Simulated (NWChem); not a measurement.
```
               SMILES   formula  geometry optimised at
-  ------------------  --------  ---------------------
A  [OH][In]([OH])[Cl]  InH2O2Cl          PBE0/def2-SVP
B  [OH][Sb]([OH])[Cl]  SbH2O2Cl          PBE0/def2-SVP
C         [CdH][SiH3]    CdSiH4          PBE0/def2-SVP
D    [OH][Sc]([F])[F]    ScHOF2          PBE0/def2-SVP
```

Question: Rank by lowest singlet excitation energy, lowest first, as NWChem gives it at CAM-B3LYP/def2-SVPD, TDA; def2 core potentials past Kr. Flexible species stand in one conformer each, which need not be the lowest.

Answer: C (4.91 eV), A (5.20 eV), D (5.69 eV), B (6.03 eV)
